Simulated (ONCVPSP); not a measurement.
## Building the ONCV potential for osmium (PBEsol, scalar-relativistic).

ONCVPSP 4.0.1 input, shortened (lines: element, Z, core and valence counts, functional; n l f; lmax; l rc ep ncon nbas qcut; lloc lpopt rc5 dvloc0; l nproj debl; icmod fcfact rcfact), PBEsol, scalar-relativistic:

```
  Os 76.00    9    5  -116133      upf
    1    0    2.00
    2    0    2.00
    2    1    6.00
    3    0    2.00
    3    1    6.00
    3    2   10.00
    4    0    2.00
    4    1    6.00
    4    2   10.00
    4    3   14.00
    5    0    2.00
    5    1    6.00
    5    2    6.00
    6    0    1.50
    3
    0    1.80    0.00    3    7    7.00
    1    1.80    0.00    4    8    6.00
    2    2.20    0.00    4    8    8.20
    3    0.80    0.00    3    8   18.90
    4    1    0.75    4.00
    0    2    3.20
    1    2    2.60
    2    2    1.90
    3    1    2.20
    0    0.00    0.00
```

All-electron outer shells of the reference configuration (PBEsol, scalar-relativistic, ld1.x):

| shell | level (eV) | outermost node (bohr) | outermost maximum (bohr) |
| --- | --- | --- | --- |
| 4d | -276.58 | 0.21 | 0.44 |
| 5s | -95.49 | 0.51 | 0.91 |
| 4f | -55.90 | – | 0.40 |
| 5p | -54.76 | 0.55 | 1.03 |
| 5d | -10.11 | 0.60 | 1.36 |
| 6s | -9.60 | 1.20 | 2.45 |

**Question.** Estimate the cutoffs (Ha) at which the residual kinetic energy of the hardest occupied pseudo-wave falls to 1 and 0.1 mHa per electron.

**Answer.** 169 Ha and 366 Ha.

**Question.** Does the potential have ghost states?

**Answer.** Ghosts flagged at negative energy: s at -95.0 eV; GHOST(+) flagged for p at 132.8 eV. A true bound ghost makes a file unfit for plane-wave use.

**Question.** Which valence shell sets the plane-wave cutoff?

**Answer.** 4f: 169 Ha for 1 mHa per electron, against 18 Ha for 5d.

4 of 4 tests not solved or not reliable.

The ONCVPSP run behind this needed 4.1 s (wall time) on one thread (processor not recorded).
